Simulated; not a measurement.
Reaction (adduct formation): `[CH3][Al]([CH3])[OH]` + H₂O → `[CH3][Al-]([CH3])([OH])[OH2+]`

Computed with an electronic-structure code on PBE0-D4/def2-TZVP structures; ΔE is electronic, products minus reactants. CBS: MP2 limit from def2 TZ/QZ plus the TZ coupled-cluster correction, frozen cores. This one scheme is used for every species. Functionals use def2-TZVPP. One conformer a species, not always the lowest.

`[CH3][Al]([CH3])[OH]`:

```xyz
11

C    -1.696   -0.617    0.410
Al   -0.119    0.357   -0.178
C     1.711   -0.294    0.033
O    -0.409    1.874   -0.899
H    -1.612   -0.921    1.459
H    -1.828   -1.538   -0.168
H    -2.606   -0.023    0.301
H     2.136    0.057    0.981
H     2.378    0.055   -0.761
H     1.755   -1.386    0.053
H     0.290    2.436   -1.230
```

H₂O:

Cartesian coordinates in Å:
```
O 0.211 -0.272 0.181
H -0.453 -0.405 -0.498
H 0.242 0.677 0.317
```

`[CH3][Al-]([CH3])([OH])[OH2+]`:

Z-matrix (Å, degrees):
```
C
Al 1 1.959
H 1 1.096 2 111.5
H 1 1.095 2 111.8 3 119.1
H 1 1.095 2 112.4 3 -120.1
C 2 1.964 1 121.0 3 -74.9
O 2 1.753 1 117.3 3 77.5
O 2 2.019 1 107.6 3 170.0
H 6 1.096 2 112.6 1 -53.3
H 6 1.096 2 110.8 1 65.4
H 6 1.095 2 112.9 1 -175.5
H 7 0.954 2 123.4 1 -27.0
H 8 0.976 2 91.8 1 -116.8
H 8 0.963 2 114.5 1 132.7
```

```json
{"species": "`[CH3][Al]([CH3])[OH]`", "PBE energy (Eh)": "-397.88946"}
{"species": "H₂O", "PBE energy (Eh)": "-76.38007"}
{"species": "`[CH3][Al-]([CH3])([OH])[OH2+]`", "PBE energy (Eh)": "-474.29694"}
```

Problem. Work out ΔE.

Solution. ΔE = (-474.29694) − (-397.88946) − (-76.38007) = -0.02741 Eh = -0.75 eV. CCSD(T)/CBS gives -0.82 eV.

Largest T1 diagnostic among the species: 0.011.

At CCSD(T), def2-SVP lies −0.24 eV from the extrapolated value and def2-TZVPP −0.02 eV. In def2-TZVPP, CCSD(T) changes the Hartree–Fock value by −0.19 eV (the triples alone add −0.03 eV) and MP2 changes it by −0.19 eV.

Wall-clock times of runs on species here (3 to 14 atoms): PBE0-D4/def2-TZVPP single point (3 runs), 0.2 to 6.5 s each; CCSD(T)/def2-SVP single point (3 runs), 0.15 to 7.5 s each; PBE0-D4/def2-TZVP relaxation (3 runs), 0.8 s to 1.9 min each; PBE0-D4/def2-TZVP vibrational analysis (3 runs), 0.8 s to 4.7 min each; CCSD(T)/def2-TZVPP single point (3 runs), 0.3 s to 4.3 min each. They ran on 2 to 4 threads of Arm Neoverse V2 (where recorded). Some hosts were shared, and the program was a development build.
